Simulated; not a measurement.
Geometry optimisation, RKS PBE/def2-SVP.

The input (input.yaml):

```yaml
crystal:
  periodic: [false, false, false]
  atoms:
    - { symbol: Ta, position_ang: [0.0, 0.0, 0.0] }
    - { symbol: "N", position_ang: [2.16, 0.0, 0.0] }
    - { symbol: H, position_ang: [2.69, -0.5118, 0.762] }
    - { symbol: H, position_ang: [2.69, 0.5118, -0.762] }
    - { symbol: O, position_ang: [0.0, 0.0, 2.02] }
    - { symbol: H, position_ang: [-0.2547, -0.9174, 2.3571] }
    - { symbol: F, position_ang: [0.0, 0.0, -1.93] }
    - { symbol: O, position_ang: [-1.01, 1.7493, 0.0] }
    - { symbol: H, position_ang: [-1.4859, 1.8638, 0.8834] }
    - { symbol: "N", position_ang: [-1.08, -1.8706, 0.0] }
    - { symbol: H, position_ang: [-1.8056, -2.0636, 0.7482] }
    - { symbol: H, position_ang: [-0.8844, -2.5955, -0.7482] }
basis:
  gaussian: { orbitals: def2-SVP }
hamiltonian:
  xc: pbe
relax:
  f_tol: 0.02
  max_steps: 40
```

Launched with:

```bash
$ dft run input.yaml --threads 4 --pin off --max-ram 5120MiB --backend cpu --events-out ev --progress --plain --runs-dir out
```

Question: Where does it end, and by what steps?

Answer: It did not converge within its limit. After 39 steps the energy has fallen by 1.294 eV; H9 moved furthest, 1.16 Å.

| step | energy less start (eV) | largest force component (eV/Å) | accepted |
| --- | --- | --- | --- |
| 0 | 0.0000 | 2.099 | yes |
| 2 | -1.0079 | 1.069 | yes |
| 4 | -1.1745 | 0.220 | yes |
| 6 | -1.2242 | 0.340 | yes |
| 8 | -1.2397 | 0.102 | yes |
| 10 | -1.2448 | 0.394 | yes |
| 12 | -1.2567 | 0.190 | yes |
| 14 | -1.2329 | 1.409 | no |
| 16 | -1.2637 | 0.126 | yes |
| 18 | -1.2641 | 0.240 | no |
| 20 | -1.2669 | 0.046 | yes |
| 22 | -1.2677 | 0.036 | yes |
| 24 | -1.2636 | 0.688 | no |
| 26 | -1.2714 | 0.246 | yes |
| 28 | -1.2809 | 0.129 | yes |
| 30 | -1.2277 | 1.688 | no |
| 32 | -1.2868 | 0.498 | no |
| 34 | -1.2930 | 0.102 | yes |
| 36 | -1.2937 | 0.053 | yes |
| 38 | -1.2944 | 0.050 | yes |
| 39 | -1.2944 | 0.040 | yes |

```xyz
12
Properties=species:S:1:pos:R:3
Ta -0.058 -0.082 0.270
N 1.931 -0.035 0.019
H 2.634 -0.228 0.738
H 2.372 0.075 -0.899
O 0.079 -0.455 2.125
H 0.116 -0.590 3.081
F -0.148 0.217 -1.633
O -1.058 1.570 0.500
H -1.348 2.132 -0.239
N -1.016 -1.801 -0.120
H -1.226 -2.539 0.558
H -1.258 -2.099 -1.069
```

Run time: 76 s on 4 threads of Arm Neoverse V1, with other jobs on the host, peak memory 0.2 GiB.
